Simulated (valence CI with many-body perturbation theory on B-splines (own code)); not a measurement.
Cm57+: key properties

Computed by relativistic CI+MBPT: three valence electrons over a frozen Dirac-Fock core [Kr], a basis of 9 s, 9 p, 10 d, 8 f, 5 g, 3 h, 1 i functions for each j, with the one-electron correlation potential Σ1 (screened to all orders), the two-electron term Σ2, the three-electron term Σ3, Breit, model QED; selected single and double excitations, second order for the rest (own B-spline code, finite nucleus).

The last digits are not significant, and no measured levels were compared; by estimate large intervals hold to a few tenths of a per cent, small ones and those within an open d or f shell to about a per cent. The list stops below the first excitations out of the core. Only levels of the ground parity were solved; by the run's estimate the other parity begins above the list, which can be wrong where configurations are misplaced.

Levels are named by their leading jj configuration (3d3/2^4 stands for four electrons in 3d with j = 3/2), which in mixed levels can hold well under half, so a name can repeat and another be missing.

Rates and lifetimes use the calculated energies. Strong lines usually hold to 10 to 20 %, long lifetimes can be off by a factor of two.

What is the ground level?

(4d3/2^3) J=3/2, composition 42 % 4d3 2D + 39 % 4d3 4F + 12 % 4d3 2P, g = 0.753.

What is the ionisation energy?

3595.2 eV; NIST lists 3593 ± 6 eV (theoretical).

How well does LS coupling describe the low levels?

Among the lowest 16 levels the leading LS term, summed over configurations, holds 58 % on average. For single configurations the figures are 58 % in LS and 99 % in jj coupling. Terms mix most in the J = 3/2 level at 71.48 eV, where the leading one holds 38 %.

The calculation behind this needed 68 s of wall time on one thread of Arm Neoverse V1. The host was shared, so the time is rough.
